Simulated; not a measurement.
Compare A (`BN[SiH2]C`) with its isomer B (`CNB[SiH3]`).

Computed with an electronic-structure code on PBE0-D4/def2-TZVP structures; ΔE is electronic, products minus reactants. CCSD(T)/CBS is the MP2 limit (def2-TZVPP, def2-QZVPP) plus CCSD(T) − MP2 in def2-TZVPP, frozen cores. This one scheme is used for every species. DFT in def2-TZVPP. B3LYP here is the variant with VWN-RPA as its local correlation; programs differ in this. One conformer a species, not always the lowest.

(1) Which isomer does CCSD(T)/CBS put lower? Give the gap. (Best estimate.)

(2) Give E(B) − E(A) in kJ/mol with ωB97M-V, CCSD(T)/def2-SVP, MP2/def2-TZVPP, PBE0-D4, CCSD/def2-TZVPP, B3LYP-D4, B3LYP. (An estimate is asked.)

(3) Does the order hold for the free energy at 298.15 K (harmonic terms from PBE0-D4)? (Estimate.)

Largest T1 diagnostic: 0.014.

## Answers

(1) The program gave: A, by 129.4 kJ/mol.

(2) The program gave: ωB97M-V 131.7, CCSD(T)/def2-SVP 100.8, MP2/def2-TZVPP 137.5, PBE0-D4 116.0, CCSD/def2-TZVPP 128.0, B3LYP-D4 124.1, B3LYP 121.8. None reverses the order clearly.

(3) Computed: Yes: G(B) − G(A) = +132.0 kJ/mol, for one conformer each. Modes under 60 cm⁻¹, often nearly free rotors, make the harmonic entropy too high.

Leaving LDA and LC-ωPBE aside and taking each functional with its dispersion term where it has one, the values, not all of them listed here, spread over 25.5 kJ/mol, from PBE-D4 to BHLYP-D4. From BLYP to BHLYP (50 % exact exchange), in def2-TZVPP and without D4, E(B) − E(A) moves by +15.8 kJ/mol.

Wall times of runs on species here (12 atoms): LC-wPBE/def2-TZVPP single point (2 runs), 4 to 4.2 s each on 2 threads; CCSD(T)/def2-TZVPP single point (2 runs), 3.9 s to 9.9 min each on 2 threads, plus one NVIDIA H100 GPU for one of the runs. The processor was Arm Neoverse V1 (where recorded). Some hosts and some GPUs were shared, and the program was a development build.
